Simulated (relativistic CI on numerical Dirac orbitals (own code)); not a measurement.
**Level scheme of Am III**

Method of calculation: Dirac-Coulomb-Breit CI, separate exchange-only KLI orbitals for each configuration, model QED (radiative potential, 1s self-energy scaled to tabulated hydrogen-like ionisation energies), valence Slater integrals scaled by 0.85, P86 correlation energy added to each configuration (own radial code, finite nucleus).

Configuration list (outside the closed core [Rn]): 5f⁷, 5f⁶7s, 5f⁶6d, 5f⁶7p, 5f⁵7s², 5f⁶8s, 5f⁶8p, 5f⁶9s. Levels of other configurations are missing.

| No. | Configuration | Term | J | E (cm⁻¹) | % | Landé g |
| --- | --- | --- | --- | --- | --- | --- |
| 41 | 5f⁶(3P)6d | ⁴F | 3/2 | 24597.2 | 23 | 0.764 |
| 42 | 5f⁶(7F)6d | ⁸F | 7/2 | 24678.8 | 42 | 1.536 |
| 43 | 5f⁶(7F)7s | ⁶F | 5/2 | 24922.0 | 63 | 1.289 |
| 44 | 5f⁷ | ⁶D° | 9/2 | 25156.9 | 59 | 1.418 |
| 45 | 5f⁶(7F)6d | ⁸H | 17/2 | 25223.7 | 77 | 1.380 |
| 46 | 5f⁶(7F)6d | ⁶P | 5/2 | 25254.5 | 55 | 1.798 |
| 47 | 5f⁶(7F)7s | ⁸F | 13/2 | 25523.2 | 45 | 1.489 |
| 48 | 5f⁶(7F)6d | ⁸G | 11/2 | 25543.2 | 69 | 1.389 |
| 49 | 5f⁶(7F)6d | ⁸F | 9/2 | 26223.2 | 43 | 1.518 |
| 50 | 5f⁶(7F)6d | ⁶H | 7/2 | 26360.8 | 58 | 0.946 |
| 51 | 5f⁶(7F)6d | ⁸G | 13/2 | 26820.7 | 56 | 1.358 |
| 52 | 5f⁶(7F)7s | ⁶F | 7/2 | 26959.9 | 68 | 1.348 |
| 53 | 5f⁷ | ⁶D° | 7/2 | 27217.8 | 43 | 1.496 |
| 54 | 5f⁶(7F)6d | ⁸G | 1/2 | 27564.8 | 15 | 1.475 |
| 55 | 5f⁶(7F)6d | ⁸P | 5/2 | 27606.1 | 78 | 2.192 |
| 56 | 5f⁶(7F)6d | ⁸F | 11/2 | 27631.8 | 41 | 1.495 |
| 57 | 5f⁶(7F)6d | ⁸G | 15/2 | 28038.1 | 44 | 1.363 |
| 58 | 5f⁷ | ⁶D° | 1/2 | 28074.1 | 93 | 3.187 |
| 59 | 5f⁶(7F)6d | ⁶H | 9/2 | 28301.4 | 62 | 1.096 |
| 60 | 5f⁶(7F)6d | ⁶P | 7/2 | 28415.1 | 66 | 1.634 |
| 61 | 5f⁶(5D)6d | ⁶G | 5/2 | 28604.7 | 27 | 1.084 |
| 62 | 5f⁶(5D)6d | ⁶G | 3/2 | 28649.7 | 22 | 1.092 |
| 63 | 5f⁶(7F)7s | ⁶F | 9/2 | 28673.6 | 69 | 1.388 |
| 64 | 5f⁷ | ⁶D° | 5/2 | 28682.5 | 40 | 1.609 |
| 65 | 5f⁶(7F)7s | ⁸F | 1/2 | 28685.3 | 21 | 2.176 |
| 66 | 5f⁷ | ⁶D° | 3/2 | 28695.4 | 63 | 1.881 |
| 67 | 5f⁶(7F)6d | ⁸F | 13/2 | 28748.7 | 36 | 1.454 |
| 68 | 5f⁷ | ⁶I° | 7/2 | 28969.6 | 19 | 1.076 |
| 69 | 5f⁶(5L)6d | ⁶M | 13/2 | 29582.1 | 43 | 0.874 |
| 70 | 5f⁶(7F)6d | ⁸P | 7/2 | 29706.6 | 81 | 1.878 |

Energies count from the lowest computed level; ° marks odd parity. Percentages are summed over parent terms; the parents shown are those of the largest component, closed shells are left out there.

The mean weight of the leading LS term, summed over parents, in these 30 levels is 51 %, and that of the leading jj configuration (from the same eigenvectors) 30 %, so LS coupling describes them better.

Correlation outside the listed configurations is missing or only estimated: errors of thousands of cm⁻¹ between configurations and terms are usual at this charge. Rates and lifetimes follow the computed energies and can be off by large factors. The fine structure of a lone outer electron comes out too small, for d and f at times inverted, and misplaced configurations move strength between like terms.

LS names give the leading component of a level, which can be under half, so a name can repeat, a term be missing and a line seem to break the LS rules.

The run behind this took 8.7 s of wall time on one thread (processor not recorded).
